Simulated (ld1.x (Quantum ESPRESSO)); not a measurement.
## plutonium: one change to an ultrasoft potential, before and after

```
Element                 : plutonium
Generator               : ld1.x (Quantum ESPRESSO) 7.5
Type                    : ultrasoft
Functional              : revPBE
Relativity              : scalar-relativistic
Frozen core             : [Xe] 4f14 5d10
Valence charge          : 16
Reference configuration : 5f6 6s2 6p6 6d0 7s1 7p0 (charge +1)
Partial waves           : 6s (bound): rcut 1.95, rcutus 2.60 bohr; 7s (bound): rcut 1.95, rcutus 2.60 bohr; 6p (bound): rcut 2.70, rcutus 3.70 bohr; 7p (bound, empty): rcut 2.70, rcutus 3.70 bohr; 6d (bound, empty): rcut 2.45, rcutus 3.30 bohr; 6d channel at 0.95 Ry: rcut 2.45, rcutus 3.30 bohr; 5f (bound): rcut 1.30, rcutus 1.45 bohr; 5f channel at 4.2 Ry: rcut 1.30, rcutus 1.45 bohr
Local potential         : all-electron potential smoothed inside 2.75 bohr (lloc = -2)
Core correction         : Bessel-smoothed model core inside 0.80 bohr
Augmentation charge     : PSQ, inside the norm-conserving radii
```

Change: local potential all-electron potential smoothed inside 1.25 bohr (lloc = -1).

Cutoffs: the cutoffs (Ry, on a coarse ladder) from which the occupation-weighted sum of valence levels, in a spherical-Bessel basis at the reference potential, stays within 10 and 1 mRy of its value at 400 Ry; they do not see the model core or the augmentation charge, which bear on the density cutoff. Errors are all-electron minus pseudo energies relative to the spin-unpolarised reference configuration.

Q: What does the change do?

A: A bound ghost appears in p, which as a rule spoils a file; the number of tests that count goes from 7 to 0 (the test run of the changed file stopped, so its transferability is not established); the range in which the s phases agree narrows (upper end at the end of the scan → 1.3); the range in which the d phases agree narrows (upper end 3.3 → -0.1). A state that the projectors do not describe sees the local part alone, so a deeper or shallower local part can create or remove a ghost.

| quantity | base | changed |
| --- | --- | --- |
| cutoffs, loose and tight | 70 Ry, 110 Ry | not determined |
| bound ghosts | none | p (s, d not tested, overlap not positive) |
| tests counted (converged, no solver errors) | 7 of 7 | 0 of 7 (the test run stopped) |
| s: phases at 4.01 bohr within 0.05 rad from the reference energy up to (Ry; the scan ends near 5) | to the end of the scan | 1.3 |
| p: phases at 4.01 bohr within 0.05 rad from the reference energy up to (Ry; the scan ends near 5) | 0.7 | 1.6 |
| d: phases at 4.01 bohr within 0.05 rad from the reference energy up to (Ry; the scan ends near 5) | 3.3 | -0.1 |
| f: phases at 4.01 bohr within 0.05 rad from the reference energy up to (Ry; the scan ends near 5) | to the end of the scan | to the end of the scan |
| lowest overlap eigenvalue by channel | s 0.07, p 0.73, d 0.30, f 0.55 | s -0.02, p 0.66, d -0.42, f 0.30 |

Base: These tests converged, but a pseudo level misses the all-electron one widely, so the file describes the atom poorly there or has found another state: 5f5 6s2 6p6 6d0 7s0 7p0: empty 7p by 8.7 eV (a node warning on the way). Changed file: the overlap operator is not positive definite in a basis up to 400 Ry (lowest eigenvalue s -0.02, d -0.42), so the file is unfit for use: the generalised eigenproblem breaks down once the basis is large enough, and its test numbers describe a broken file. A true bound ghost makes a file unfit for plane-wave use even where its test errors are small: the radial tests pick states by their node count and pass the ghost by.

The phases are scanned on a grid, which can step over a narrow ghost, so a range of agreement may be shorter than given.

Time and hardware: of two timed runs behind this, the shorter needed 1.8 s of wall time and the longer 4.8 s, on one thread (processor not recorded).
